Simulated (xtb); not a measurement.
xtb input:

```bash
xtb mol.xyz --gfn 2 --ohess tight --chrg 0 --uhf 2
```
mol.xyz:
```
2

Cs    -1.13288600    -0.76156253    -0.91663847
I      1.08825120     0.79236771     0.95455359
```

Q: Which total energy does the run end on?

A: -3.93015 Eh (GFN2-xTB). This is the triplet (`--uhf 2`), not the ionic closed-shell singlet ground state of CsI: the optimisation moves the atoms far apart, to a barely bound pair of nearly neutral Cs and I atoms (stretch 21 cm⁻¹).
